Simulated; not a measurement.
The numbers below are computed, except where a source is named.
Coulomb parameter of the 5f shell of the nobelium ion No+ in the model configuration [Rn] 5f13 6d1 7s1, as a second difference U = [E(n + 0.5) + E(n - 0.5) - 2 E(n)] / (0.5)^2 with all orbitals relaxed. "Bare": the charge of the atom changes with n. "Screened": the 6d shell takes up the change at fixed total charge, which measures U(5f,5f) + U(6d,6d) - 2 U(5f,6d). Code: a radial shooting solver on a logarithmic mesh with Libxc functionals. Model: scalar-relativistic Kohn-Sham, PBE, spin-unpolarised, spherical densities, point nucleus. Estimate both.

Answer. U(bare) = 13.598 eV, U(screened by 6d) = 3.659 eV, against the Slater integral F0(5f,5f) = 24.447 eV with frozen orbitals.

Run times: 5 timed runs behind this needed 0.23 to 0.26 s of wall time each (median 0.23 s), on one thread (processor not recorded).
